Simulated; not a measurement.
Species: GaCl (charge 0, triplet). The triplet is an excited state: the ground state is a closed-shell singlet, whose electron affinity is much lower than the values below. 
Coordinates optimised at B3LYP-D3(BJ)/def2-TZVP:
```
Ga
Cl 1 2.1967
```
Charge 0, spin multiplicity 3.

Quantity: vertical electron affinity (to the doublet state of charge -1; a negative value means that the extra electron is unbound and the number depends on the basis; each state is the SCF solution reached for its spin), in eV. Frozen core in correlated methods unless marked; unrestricted references for open shells; no spin-orbit coupling. Frozen are the shells of the preceding noble gas and the d and f shells that filled before the atom's block. Non-relativistic. Anions need diffuse functions: plain sets have none, and the def2-D sets add few, on some elements no p functions. CBS(X,Y): correlation extrapolated as X^-3; Hartree-Fock from the larger set. The bracket is a focal-point correction in the basis named.

| level | program | vertical electron affinity (eV) |
|---|---|---|
| PBE/def2-TZVPD | unnamed code | 3.49 |
| RI-MP2/def2-QZVPPD | unnamed code | 3.15 |
| SCS-MP2/def2-SVPD | unnamed code | 2.95 |
| SCS-MP2/def2-TZVPPD | unnamed code | 3.11 |
| CCSD/CBS(def2-TZVPPD,def2-QZVPPD) | unnamed code | 3.32 |
| RI-MP2/CBS(def2-TZVPPD,def2-QZVPPD)+[CCSD(T)-MP2]/def2-TZVPPD | unnamed code | 3.38 |
